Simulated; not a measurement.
Input (PBE0/def2-QZVPP):
A basis named .json is the Basis Set Exchange file of that set.

Input:
```yaml
crystal:
  periodic: [false, false, false]
  atoms:
    - {symbol: Lu, position_ang: [0.00101534, -0.00048698, 0.00041153]}
    - {symbol: F, position_ang: [-1.75146815, -1.05049730, 0.08362501]}
    - {symbol: F, position_ang: [0.01051017, 1.88550886, -0.78925551]}
    - {symbol: F, position_ang: [1.73294808, -0.83116979, 0.70238400]}
basis:
  gaussian:
    orbitals: def2-QZVPP.json
hamiltonian:
  xc: {name: PBE0}
magnetization: {spin_polarized: true, initial_magnetization: 2}
```

Output:

```
Functional definition: PBE0
integrals: 0.34 GiB planned
1582 factors; their error is unknown
mean field: 2.12 GiB planned
mean field evaluation 1: about -41773.2274 eV, gradient 8.7e1 eV
mean field evaluation 2: about -41628.6762 eV, gradient 3.3e2 eV
mean field evaluation 4: about -41783.5851 eV, gradient 2.7e1 eV
mean field evaluation 8: about -41785.5304 eV, gradient 9.7e-1 eV
mean field evaluation 16: about -41785.5631 eV, gradient 1.0e-2 eV
mean field evaluation 32: about -41785.5631 eV, gradient 6.2e-5 eV
mean field -41785.56308820 eV, -1535.5911202193 hartree, gradient 7.2e-6 eV, S^2 2.011619; 3 other end points of the search recorded, 0 dependent functions left out
reference -41785.56315554 eV, -1535.5911226940 hartree; 36, 34 occupied and 273, 275 virtual orbitals, 1582 factors
Total energy: -41785.56315554 eV, -1535.5911226940 hartree
```

The spin was set to a triplet, which is an excited state of LuF3: the ground state is a closed-shell singlet (Lu³⁺, 4f¹⁴), not computed here. The run is a single point on a B3LYP-D3(BJ)/def2-TZVP geometry.
